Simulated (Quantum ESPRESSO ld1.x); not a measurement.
Ionisation ladder of americium, from Am22+ to Am43+. Each ion is in the ground configuration listed by NIST, and IE = E(next ion) - E(this ion). Method: scalar-relativistic Kohn-Sham, LDA (Slater exchange, VWN5 correlation), spin-polarised, spherical densities, point nucleus; open shells are filled with parallel spins first; computed with ld1.x of Quantum ESPRESSO 7.5.

species           configuration  E (hartree)  IE, Delta-SCF (eV)  <r> HOMO (bohr)  IE, NIST (eV)    kind  error (eV)
Am22+             [Xe] 4f14 5d5   -30203.087              581.92            0.735            571  theory       +10.9
Am23+             [Xe] 4f14 5d4   -30181.702              612.46            0.729            616  theory        -3.5
Am24+             [Xe] 4f14 5d3   -30159.195              643.30            0.722            646  theory        -2.7
Am25+             [Xe] 4f14 5d2   -30135.554              674.41            0.715            680  theory        -5.6
Am26+             [Xe] 4f14 5d1   -30110.770              705.73            0.709            711  theory        -5.3
Am27+                 [Xe] 4f14   -30084.835              878.87            0.648            870  theory        +8.9
Am28+    [Kr] 4d10 4f14 5s2 5p5   -30052.537              913.09            0.643            900  theory       +13.1
Am29+    [Kr] 4d10 4f14 5s2 5p4   -30018.982              947.17            0.639            940  theory        +7.2
Am30+    [Kr] 4d10 4f14 5s2 5p3   -29984.174              988.92            0.635            980  theory        +8.9
Am31+    [Kr] 4d10 4f14 5s2 5p2   -29947.832              1024.1            0.631           1090  theory       -65.9
Am32+    [Kr] 4d10 4f14 5s2 5p1   -29910.196              1059.1            0.626           1130  theory       -70.9
Am33+        [Kr] 4d10 4f14 5s2   -29871.274              1239.9            0.574           1240  theory        -0.1
Am34+        [Kr] 4d10 4f14 5s1   -29825.709              1281.1            0.571           1280  theory        +1.1
Am35+            [Kr] 4d10 4f14   -29778.628              1516.1            0.319           1410  theory      +106.1
Am36+            [Kr] 4d10 4f13   -29722.911              1583.3            0.315           1490  theory       +93.3
Am37+            [Kr] 4d10 4f12   -29664.725              1651.5            0.312           1570  theory       +81.5
Am38+            [Kr] 4d10 4f11   -29604.031              1720.7            0.309           1650  theory       +70.7
Am39+            [Kr] 4d10 4f10   -29540.796              1790.9            0.306           1730  theory       +60.9
Am40+             [Kr] 4d10 4f9   -29474.983              1861.9            0.304           1820  theory       +41.9
Am41+             [Kr] 4d10 4f8   -29406.559              1933.9            0.301           1900  theory       +33.9
Am42+             [Kr] 4d10 4f7   -29335.489              2024.0            0.297           1980  theory       +44.0
Am43+             [Kr] 4d10 4f6   -29261.110              2098.8            0.294           2070  theory       +28.8

Reference values: NIST Atomic Spectra Database (exp. = measured, semi-emp. = semi-empirical, theory = theoretical value adopted there). The ionisation energy per charge of the ion left behind rises most, in proportion, at Am27+ ([Xe] 4f14), from 26.138 to 31.388 eV. Open shells are spherical and high-spin; term and fine-structure splittings are not resolved. Spin-orbit splitting is averaged out at the scalar-relativistic level.

Beside tabulated values, note that scalar-relativistic runs lack spin-orbit coupling.

Cost: 23 timed runs behind this needed 0.83 to 1.1 s of wall time each (median 0.97 s), on one thread (processor not recorded).
